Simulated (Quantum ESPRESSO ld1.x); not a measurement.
U IV, configuration [Rn] 5f2 6d1 (not the ground configuration). Calculated with ld1.x of Quantum ESPRESSO 7.5: scalar-relativistic Kohn-Sham, PW91, spin-unpolarised, spherical densities, point nucleus.

X-ray form factor f0, the Fourier transform of the density (f0(0) = 89):

| sin(theta)/lambda (1/angstrom) | f0 (electrons) |
|---|---|
| 0.05 | 88.005 |
| 0.1 | 85.269 |
| 0.15 | 81.387 |
| 0.2 | 77.008 |
| 0.25 | 72.622 |
| 0.3 | 68.502 |
| 0.4 | 61.352 |
| 0.5 | 55.417 |
| 0.6 | 50.294 |
| 0.8 | 41.832 |
| 1 | 35.369 |
| 1.25 | 29.181 |
| 1.5 | 24.280 |
| 2 | 17.611 |

The calculation behind this took 1.4 s (wall time) on one thread (processor not recorded).
